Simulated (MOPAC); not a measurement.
Input for MOPAC: PM3 on CH7BO (SMILES B.CO), a point of a bond scan (R = 1.208 Å).

```
PM3 1SCF PRECISE CHARGE=0 THREADS=1
CH7BO

B     -1.28611988 1    -0.28226330 1    -0.59952061 1
H     -1.70875670 1    -0.75201130 1     0.43019519 1
H     -1.57222308 1     0.87008854 1    -0.78464485 1
H     -1.36847053 1    -1.00157758 1    -1.55995354 1
C      0.79499323 1     0.50931262 1     0.81305449 1
O      0.36802072 1    -0.21634537 1    -0.36034185 1
H      0.34598128 1     0.07549343 1     1.70621179 1
H      0.43840375 1     1.52556409 1     0.67830031 1
H      1.88229508 1     0.49119923 1     0.86493252 1
H      0.69924440 1    -1.12255278 1    -0.33303041 1
```

Program output:

```
*******************************************************************************
 **                                                                           **
 **                              MOPAC v23.2.5                                **
 **                                                                           **
 *******************************************************************************
 ** MOPAC's Digital Object Identifier: https://doi.org/10.5281/zenodo.6511958 **
 **                                                                           **
 ** Please cite the open-source release paper for use of this MOPAC version:  **
 ** J. E. Moussa and J. J. P. Stewart (2026)                                  **
 ** MOPAC: An open-source semiempirical molecular orbital program             **
 ** J. Open Source Softw., 11(119), 8025, https://doi.org/10.21105/joss.08025 **
 *******************************************************************************

                              PM3 CALCULATION RESULTS

 *******************************************************************************
 *  PM3        - The PM3 Hamiltonian to be used
 *
 *
 *
 *                 CHARGE ON SYSTEM = 0
 *
 *
 *
 *  PRECISE    - TIGHTER CRITERIA TO BE USED
 *  1SCF       - DO 1 SCF AND THEN STOP
 *  THREADS=1  - MULTI-THREADING NOT USED
 *  T=         - A TIME OF 172800.0 SECONDS REQUESTED
 *  DUMP=N     - RESTART FILE WRITTEN EVERY 7200.0 SECONDS REQUESTED
 *******************************************************************************
PM3 1SCF PRECISE CHARGE=0 THREADS=1
 CH7BO

   ATOM   CHEMICAL          X               Y               Z
  NUMBER   SYMBOL      (ANGSTROMS)     (ANGSTROMS)     (ANGSTROMS)

     1       B         -1.28611988  *  -0.28226330  *  -0.59952061  *
     2       H         -1.70875670  *  -0.75201130  *   0.43019519  *
     3       H         -1.57222308  *   0.87008854  *  -0.78464485  *
     4       H         -1.36847053  *  -1.00157758  *  -1.55995354  *
     5       C          0.79499323  *   0.50931262  *   0.81305449  *
     6       O          0.36802072  *  -0.21634537  *  -0.36034185  *
     7       H          0.34598128  *   0.07549343  *   1.70621179  *
     8       H          0.43840375  *   1.52556409  *   0.67830031  *
     9       H          1.88229508  *   0.49119923  *   0.86493252  *
    10       H          0.69924440  *  -1.12255278  *  -0.33303041  *



          CARTESIAN COORDINATES

    NO.       ATOM           X           Y           Z

     1         B         -1.2861     -0.2823     -0.5995
     2         H         -1.7088     -0.7520      0.4302
     3         H         -1.5722      0.8701     -0.7846
     4         H         -1.3685     -1.0016     -1.5600
     5         C          0.7950      0.5093      0.8131
     6         O          0.3680     -0.2163     -0.3603
     7         H          0.3460      0.0755      1.7062
     8         H          0.4384      1.5256      0.6783
     9         H          1.8823      0.4912      0.8649
    10         H          0.6992     -1.1226     -0.3330

  H: (PM3): J. J. P. STEWART, J. COMP. CHEM. 10, 209 (1989).
  B: (PM3): J. J. P. STEWART, J. MOL. MOD., 10, 155-164 (2004)
  C: (PM3): J. J. P. STEWART, J. COMP. CHEM. 10, 209 (1989).
  O: (PM3): J. J. P. STEWART, J. COMP. CHEM. 10, 209 (1989).

           Empirical Formula: C H7 O B  =    10 atoms



      MOLECULAR POINT GROUP   :   C1


      RHF CALCULATION, NO. OF DOUBLY OCCUPIED LEVELS = 10


 -------------------------------------------------------------------------------
 PM3 1SCF PRECISE CHARGE=0 THREADS=1
 CH7BO



     1SCF WAS SPECIFIED, SO BFGS WAS NOT USED
     SCF FIELD WAS ACHIEVED


                              PM3 CALCULATION
                                                       MOPAC v23.2.5 Linux




          FINAL HEAT OF FORMATION =        -42.41758 KCAL/MOL =    -177.47516 KJ/MOL


          COSMO AREA              =         95.93 SQUARE ANGSTROMS
          COSMO VOLUME            =         78.59 CUBIC ANGSTROMS

          IONIZATION POTENTIAL    =         11.434304 EV
          HOMO LUMO ENERGIES (EV) =        -11.434  0.962
          NO. OF FILLED LEVELS    =         10
          MOLECULAR WEIGHT        =         45.8757         POINT GROUP:  C1

          MOLECULAR DIMENSIONS (Angstroms)

            Atom       Atom       Distance
            H     9    H     4     4.32157
            H    10    H     3     2.77700
            H     2    O     6     1.78321


          SCF CALCULATIONS        =          1





   ATOM   CHEMICAL          X               Y               Z
  NUMBER   SYMBOL      (ANGSTROMS)     (ANGSTROMS)     (ANGSTROMS)

     1       B         -1.28611988  *  -0.28226330  *  -0.59952061  *
     2       H         -1.70875670  *  -0.75201130  *   0.43019519  *
     3       H         -1.57222308  *   0.87008854  *  -0.78464485  *
     4       H         -1.36847053  *  -1.00157758  *  -1.55995354  *
     5       C          0.79499323  *   0.50931262  *   0.81305449  *
     6       O          0.36802072  *  -0.21634537  *  -0.36034185  *
     7       H          0.34598128  *   0.07549343  *   1.70621179  *
     8       H          0.43840375  *   1.52556409  *   0.67830031  *
     9       H          1.88229508  *   0.49119923  *   0.86493252  *
    10       H          0.69924440  *  -1.12255278  *  -0.33303041  *

                             CARTESIAN COORDINATES

   1    B       -1.286119880    -0.282263300    -0.599520610
   2    H       -1.708756700    -0.752011300     0.430195190
   3    H       -1.572223080     0.870088540    -0.784644850
   4    H       -1.368470530    -1.001577580    -1.559953540
   5    C        0.794993230     0.509312620     0.813054490
   6    O        0.368020720    -0.216345370    -0.360341850
   7    H        0.345981280     0.075493430     1.706211790
   8    H        0.438403750     1.525564090     0.678300310
   9    H        1.882295080     0.491199230     0.864932520
  10    H        0.699244400    -1.122552780    -0.333030410


           Empirical Formula: C H7 O B  =    10 atoms



      MOLECULAR POINT GROUP   :   C1


                  EIGENVALUES
 -40.74575 -28.27511 -22.23429 -19.81702 -17.30025 -16.43890 -14.08497 -13.31076
 -11.68985 -11.43430   0.96215   2.63776   3.16331   3.26953   3.71690   3.91485
   5.36894   5.42060   6.25817


              NET ATOMIC CHARGES AND DIPOLE CONTRIBUTIONS

  ATOM NO.   TYPE          CHARGE      No. of ELECS.   s-Pop       p-Pop
    1          B          -0.359728        3.3597     0.96820     2.39153
    2          H          -0.023585        1.0236     1.02359
    3          H           0.007709        0.9923     0.99229
    4          H           0.002466        0.9975     0.99753
    5          C           0.032042        3.9680     1.14446     2.82350
    6          O          -0.049282        6.0493     1.71854     4.33074
    7          H           0.051325        0.9487     0.94868
    8          H           0.077895        0.9221     0.92210
    9          H           0.039942        0.9601     0.96006
   10          H           0.221216        0.7788     0.77878
 DIPOLE           X         Y         Z       TOTAL
 POINT-CHG.     3.730     0.214     1.637     4.079
 HYBRID         0.587    -0.447     0.390     0.835
 SUM            4.317    -0.233     2.027     4.775


          ATOMIC ORBITAL ELECTRON POPULATIONS

     Atom    s        px        py        pz
    1  B   0.96820   0.43602   0.99639   0.95911
    2  H   1.02359
    3  H   0.99229
    4  H   0.99753
    5  C   1.14446   0.97741   0.97632   0.86976
    6  O   1.71854   1.56855   1.31614   1.44604
    7  H   0.94868
    8  H   0.92210
    9  H   0.96006
   10  H   0.77878

 **********************
 *                    *
 * JOB ENDED NORMALLY *
 *                    *
 **********************




 == MOPAC DONE ==
```

The run finished.

Cost: around 0.020 core-seconds (rough).
